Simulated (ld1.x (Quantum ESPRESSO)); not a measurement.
# Logarithmic derivatives: Ta, TM semilocal

```json
{"Element": "tantalum", "Generator": "ld1.x (Quantum ESPRESSO) 7.5", "Type": "norm-conserving Troullier–Martins (semilocal form)", "Functional": "LDA (PZ)", "Relativity": "scalar-relativistic", "Frozen core": "[Xe] 4f14", "Valence charge": "5", "Reference configuration": "5d3 6s1 6p1", "Partial waves": "6p (bound): rc 2.90 bohr; 5d (bound): rc 1.60 bohr; 6s (bound): rc 2.30 bohr", "Local potential": "the s channel", "Core correction": "none"}
```

The phase is arctan(r·u′/u) with u = r·R(r), unwrapped; energies in Ry, scanned from -2 to 5 Ry. A pole is an energy at which the radial function vanishes at the test radius. The pseudo phase is shifted by a multiple of π to meet the all-electron one at the reference energy, and phase errors are pseudo minus all-electron; the curves can meet again beyond the range given. Levels narrower than the energy grid can be missing from the lists of poles.

```csv
channel,radius (bohr),reference energy (Ry),"poles, all-electron","poles, pseudo",unbroken range about the reference energy with phases within 0.05 rad,phase error 1 Ry above the reference energy (rad)
s,3.17,-0.49,0.76,"0.68, 3.77",below 1.4,-0.011
p,3.17,-0.16,1.95,1.50,below 1.1,-0.044
d,3.17,-0.37,"-0.07, 4.10","-0.07, 4.06",the whole range,-0.001
```

Phases in the d channel:

| E (Ry) | all-electron | pseudo |
| --- | --- | --- |
| -2.00 | 1.331 | 1.331 |
| -1.76 | 1.310 | 1.310 |
| -1.52 | 1.282 | 1.282 |
| -1.28 | 1.241 | 1.241 |
| -1.04 | 1.171 | 1.171 |
| -0.80 | 1.014 | 1.014 |
| -0.56 | 0.350 | 0.350 |
| -0.32 | -1.216 | -1.216 |
| -0.08 | -1.561 | -1.561 |
| 0.16 | -1.685 | -1.686 |
| 0.40 | -1.767 | -1.768 |
| 0.64 | -1.844 | -1.845 |
| 0.88 | -1.936 | -1.937 |
| 1.12 | -2.073 | -2.075 |
| 1.36 | -2.318 | -2.325 |
| 1.60 | -2.828 | -2.846 |
| 1.84 | -3.594 | -3.614 |
| 2.08 | -4.090 | -4.102 |
| 2.32 | -4.325 | -4.333 |
| 2.56 | -4.452 | -4.457 |
| 2.80 | -4.530 | -4.534 |
| 3.04 | -4.583 | -4.587 |
| 3.28 | -4.623 | -4.626 |
| 3.52 | -4.654 | -4.658 |
| 3.76 | -4.681 | -4.684 |
| 4.00 | -4.703 | -4.707 |
| 4.24 | -4.724 | -4.728 |
| 4.48 | -4.744 | -4.748 |
| 4.72 | -4.763 | -4.768 |
| 4.96 | -4.782 | -4.788 |

The calculation behind this took 1.7 s on one thread (processor not recorded).
